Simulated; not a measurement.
Reaction (redistribution): `C=C[SiH](C)O` + `BO` → `C[SiH](O)O` + `BC=C`

Gas-phase electronic energies from the program, PBE0-D4/def2-TZVP geometries. CBS: MP2 limit from def2 TZ/QZ plus the TZ coupled-cluster correction, frozen cores. This one scheme is used for every species. DFT in def2-TZVPP. B3LYP here is the variant with VWN-RPA as its local correlation; programs differ in this. Each species was taken in one conformer, which may not be the lowest.

CCSD(T)/CBS gives +6.4 kJ/mol.

Another level gave +8.8 kJ/mol. Which?
A. PBE0/def2-TZVPP
B. HF/def2-TZVPP
C. B3LYP/def2-TZVPP
D. LDA (SPW92)/def2-TZVPP

A. PBE0 8.8, LDA (SPW92) 15.8, B3LYP 4.7, HF/def2-TZVPP -6.0 kJ/mol.

Largest T1 diagnostic among the species: 0.014.

The D4 term adds +3.9 kJ/mol with B3LYP and +2.4 kJ/mol with PBE0; it sums over pairs of atoms, weighted by their polarisabilities, and B3LYP, whose exchange is more repulsive, gets the larger term. From PBE to PBE0 (25 % exact exchange), in def2-TZVPP and without D4, ΔE moves by −4.0 kJ/mol.

CCSD(T)/CBS has its own doubt, a few kJ/mol and more with outer-core shells, so smaller differences from it don't rank the levels.

Wall-clock times of runs on species here (5 to 13 atoms): PBE0-D4/def2-TZVPP single point (4 runs), 0.65 to 5.5 s each; PBE0-D4/def2-TZVP vibrational analysis (4 runs), 13 s to 5.1 min each. They ran on 2 to 4 threads (processor not recorded). The program was a development build.
